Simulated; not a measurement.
All-electron atom: the francium ion Fr54+ in [Ar] 3d9 4s2 4p3 4f1 (not the ground configuration). Method: Dirac Kohn-Sham, LDA (Slater exchange, Perdew-Wang correlation), spin-unpolarised, spherical densities, finite nucleus; open shells fill j = l - 1/2 first; Fermi nuclear charge, rms radius 5.6951 fm; computed with a radial shooting solver on a logarithmic mesh with Libxc functionals.

Normalised radial functions P(r) = r R(r) (large component), r in bohr:

r,4p3/2,4f5/2
0.001499,0.0127,0.0000
0.002148,0.0245,0.0000
0.003055,0.0458,0.0000
0.004378,0.0855,0.0000
0.006225,0.1533,0.0001
0.008923,0.2683,0.0003
0.01279,0.4436,0.0012
0.01819,0.6674,0.0040
0.02607,0.8856,0.0137
0.03736,0.9220,0.0439
0.05312,0.5374,0.1273
0.07614,-0.3705,0.3389
0.1083,-1.2323,0.7609
0.1552,-0.9308,1.4142
0.2224,0.8353,1.9722
0.3163,2.0714,1.8491
0.4533,1.3534,0.9765
0.6498,0.2884,0.2232
0.9239,0.0164,0.0165

4p3/2: eigenvalue -3242.1 eV, 2 radial nodes at r = 0.0669, 0.191 bohr, <r> = 0.329 bohr, 90 % of the charge inside 0.470 bohr. 4f5/2: eigenvalue -2770.8 eV, 0 radial nodes, <r> = 0.289 bohr, 90 % of the charge inside 0.425 bohr.

Run time: the run behind this took 0.13 s on one thread of Arm Neoverse N1. The host was shared with other jobs, which can slow a run.
